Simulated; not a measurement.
## Isomers

Structures of C2H5OSi (charge +1), singlet, relaxed at PBE0-D4/def2-TZVP (vibrations not checked; lower isomers may exist, and structures with a doubtful reference or unclear bonds are left out). Program: an electronic-structure code. Basis: def2-TZVPP. Cores are frozen in the correlated methods. B3LYP uses VWN-RPA correlation.

(1) Rank them by CCSD(T) energy, lowest first, and give each one's height above the lowest. Links in brackets join atoms within 1.22 times the sum of their covalent radii (1.1 for two metals). (To be estimated.)
A.
C₂H₅OSi ([CH3][SiH][C][OH]), total charge +1
```
9
angstrom
C -1.0231 1.7503 -0.1801
Si 0.2252 0.4403 -0.4942
C 0.2978 -0.9355 0.5305
O 0.6177 -1.7457 1.4053
H -1.7906 1.7156 -0.9575
H -0.5259 2.7237 -0.2171
H 0.9894 0.1637 -1.7204
H -1.4839 1.6207 0.7998
H 0.1019 -2.5840 1.4024
```
B.
C₂H₅OSi ([CH2][CH][SiH][OH]), total charge +1
```
9
angstrom
C 0.4204 1.0215 -1.3601
C 0.0996 0.6488 -0.1106
Si 0.1929 -1.0970 0.2285
O -0.1674 -1.6208 1.6710
H 0.7204 0.3113 -2.1272
H -0.1982 1.3690 0.6450
H 0.3946 2.0638 -1.6650
H 0.5989 -2.0586 -0.8098
H -0.1600 -2.5302 1.9895
```
C.
C₂H₅OSi ([OH][Si]1[CH2][CH2]1), total charge +1
```
9
angstrom
C 0.5199 0.9304 -0.2233
Si -0.6939 -0.2452 0.3147
C 0.8589 -0.6786 -0.4061
O -2.0572 -0.7136 0.9333
H 0.3949 1.4865 -1.1506
H 1.1493 1.4588 0.4906
H 0.9253 -1.0226 -1.4365
H 1.6794 -1.0503 0.2049
H -2.7767 -0.1655 1.2730
```
D.
C₂H₅OSi ([CH2][CH][Si][OH2]), total charge +1
```
9
angstrom
C 0.3571 -0.1304 0.2450
Si -1.0494 -1.1419 -0.3144
C 1.4413 -0.3897 -0.5097
O -2.2533 -0.4588 0.9856
H -3.1738 -0.7556 1.0398
H 0.4322 0.6000 1.0478
H 1.4157 -1.1130 -1.3257
H 2.3992 0.0993 -0.3554
H -2.0650 0.2047 1.6677
```

(2) Do PBE-D4, r2SCAN-D4, PBE0-D4, B3LYP-D4, wB97M-V, HF, MP2 give the same order? (Judge from chemistry; the calculation decides.)

The T1 diagnostic stays at or below 0.021. The restricted Hartree–Fock reference is unstable towards an unrestricted one at one or more of these structures.

For scale, one of the runs: CCSD(T)/def2-TZVPP, 205 basis functions, launched by `dft run in.yaml --threads 2 --pin off --events-out ev --progress --plain --max-ram 4352MiB`. The run took 69 s on 2 CPU threads of an Arm Neoverse V1 (shared host), with 2.6 GiB of host memory at its peak.

Results:

(1) Computed: B (0.00 kcal/mol), D (26.45 kcal/mol), C (27.58 kcal/mol), A (71.93 kcal/mol). Heights count from the lowest.

(2) Computed: Lowest first: PBE-D4 B < C < D < A; r2SCAN-D4 B < C < D < A; PBE0-D4 B < C < D < A; MP2 B < C < D < A. The others agree with CCSD(T).
